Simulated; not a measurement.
Molecule: CH₇ClOSi₂ (charge 0, singlet). SMILES: C[SiH](Cl)O[SiH3]

Atoms: Si1, C2, Cl3, O4, Si5, H6, H7, H8, H9, H10, H11, H12. Bonds: Si1-C2, Si1-Cl3, Si1-O4, Si1-H6, C2-H7, C2-H8, C2-H9, O4-Si5, Si5-H10, Si5-H11, Si5-H12.

Optimised bond lengths (Å) and angles (degrees) at several levels: HF/def2-TZVP with the program; SVWN5/def2-TZVP with the program; PBE/def2-TZVP with the program; r2SCAN/def2-TZVP with the program; B3LYP-D3(BJ)/def2-TZVP with the program; PBE0/def2-TZVP with the program; wB97X-V/def2-TZVP with the program.

```tsv
coordinate	HF/def2-TZVP	SVWN5/def2-TZVP	PBE/def2-TZVP	r2SCAN/def2-TZVP	B3LYP-D3(BJ)/def2-TZVP	PBE0/def2-TZVP	wB97X-V/def2-TZVP
Si1-C2	1.854	1.832	1.858	1.846	1.851	1.847	1.849
Si1-Cl3	2.069	2.056	2.079	2.066	2.076	2.063	2.064
Si1-O4	1.603	1.627	1.644	1.628	1.628	1.625	1.628
Si1-H6	1.468	1.492	1.491	1.480	1.475	1.481	1.479
C2-H7	1.086	1.102	1.100	1.093	1.092	1.093	1.094
C2-H8	1.085	1.101	1.099	1.092	1.091	1.092	1.094
O4-Si5	1.620	1.644	1.660	1.644	1.645	1.641	1.646
Si5-H10	1.474	1.496	1.496	1.485	1.480	1.486	1.484
C2-Si1-Cl3	109.2	109.5	109.6	109.5	109.3	109.4	109.3
C2-Si1-O4	110.7	109.6	109.3	109.7	110.0	109.8	110.1
```
